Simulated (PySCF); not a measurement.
These are B3LYP-D3(BJ)/def2-TZVP // M06-2X/def2-TZVP in PySCF values and carry that method's errors. Gas-phase values, no solvent. B3LYP has the VWN-RPA correlation part, as in Gaussian. Delta-SCF ions had no search for a lower state. Excitations are Tamm–Dancoff values on a coarser integration grid. The basis has no diffuse functions, so Rydberg states are missing or too high.

Reference species (SMILES): `O1CC1=C` (neutral, multiplicity 1).

- vertical ionisation energy (Delta-SCF) = 9.44 eV
- dipole moment = 1.67 D
- T1 excitation (TDA) = 4.65 eV

After one change: the vertical ionisation energy (Delta-SCF) goes up by 0.07 eV; the dipole moment increases by 0.29 D; the T1 excitation (TDA) rises by 1.12 eV.

### Question
What was changed between the two runs? The new species is one of these.
(A) `C#COC`
(B) `O=C1CC1`
(C) `CC#CO`
(D) `CC=C=O`

### Answer
A, `C#COC`
